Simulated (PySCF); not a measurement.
Ground-state electric properties of a mixed set of molecules.

All values: CAM-B3LYP/def2-SVPD (PySCF) at GFN2-xTB geometries, gas phase, one conformer each. Core orbitals are frozen in the response; Δα² is half the sum of the squared differences of the principal polarisabilities.

Question: Rank by HOMO–LUMO gap, highest first.
A. `C[Si@@H](P)[Si@@H](O)O[SiH3]`
B. `O[Si@@H]1CC=CN1[SiH3]`
C. `[SiH2]1N=CCS1`
D. `O[Si@@]1(N[SiH3])C=CC1`

Answer: D (9.25 eV), A (8.76 eV), C (8.58 eV), B (8.09 eV).

Question: Rank by polarisability anisotropy Δα, lowest first.
A. `S1CC=N[SiH2]1`
B. `[OH:1][Si@@H:2]1[CH2:3][CH:4]=[CH:5][N:6]1[SiH3:7]` with H–O1–Si2–C3 54°
C. `[CH3:1][Si@@H:2]([PH2:3])[Si@@H:4]([OH:5])[O:6][SiH3:7]` with C1–Si2–P3–H 76° and 169°, C1–Si2–Si4–O5 -2°, Si2–Si4–O5–H 163°, Si2–Si4–O6–Si7 29°
D. `[CH3:1][C:2]#[C:3][CH2:4][S:5][S:6][CH3:7]` with C3–C4–S5–S6 -76°, C4–S5–S6–C7 90°
E. `[OH:1][Si@@:2]1([NH:3][SiH3:4])[CH:5]=[CH:6][CH2:7]1` with H–O1–Si2–N3 -178°, O1–Si2–N3–Si4 -169°

Answer: E (2.20 Å³), A (3.64 Å³), C (4.31 Å³), B (4.62 Å³), D (5.59 Å³).

All values together:

```tsv
SMILES	formula	μ (D)	HOMO (eV)	LUMO (eV)	α (Å³)	Δα (Å³)	electrons	α per electron (Å³)
C1=N[SiH2]SC1	C2H5NSSi	1.31	-8.23	0.35	10.60	3.64	54	0.196
O[Si@@H]1CC=CN1[SiH3]	C3H9NOSi2	1.20	-7.20	0.89	13.72	4.62	70	0.196
O[Si@@]1(N[SiH3])C=CC1	C3H9NOSi2	0.98	-8.51	0.74	13.53	2.20	70	0.193
CC#CCSSC	C5H8S2	2.54	-7.95	0.60	15.06	5.59	70	0.215
C[Si@@H](P)[Si@@H](O)O[SiH3]	CH11O2PSi3	1.76	-8.27	0.48	18.54	4.31	90	0.206
```

Conformers: `[OH:1][Si@@H:2]1[CH2:3][CH:4]=[CH:5][N:6]1[SiH3:7]` with H–O1–Si2–C3 54°; `[OH:1][Si@@:2]1([NH:3][SiH3:4])[CH:5]=[CH:6][CH2:7]1` with H–O1–Si2–N3 -178°, O1–Si2–N3–Si4 -169°; `[CH3:1][C:2]#[C:3][CH2:4][S:5][S:6][CH3:7]` with C3–C4–S5–S6 -76°, C4–S5–S6–C7 90°; `[CH3:1][Si@@H:2]([PH2:3])[Si@@H:4]([OH:5])[O:6][SiH3:7]` with C1–Si2–P3–H 76° and 169°, C1–Si2–Si4–O5 -2°, Si2–Si4–O5–H 163°, Si2–Si4–O6–Si7 29°.

Cost: 5 timed runs behind this (TDDFT CAM-B3LYP/def2-SVPD; inputs of 10 to 18 atoms) took 52 s to 1.8 min of wall time each (median 64 s), on one thread of various AMD EPYC, Arm Neoverse and Intel Xeon processors. The hosts were shared with other jobs, which can slow a run.
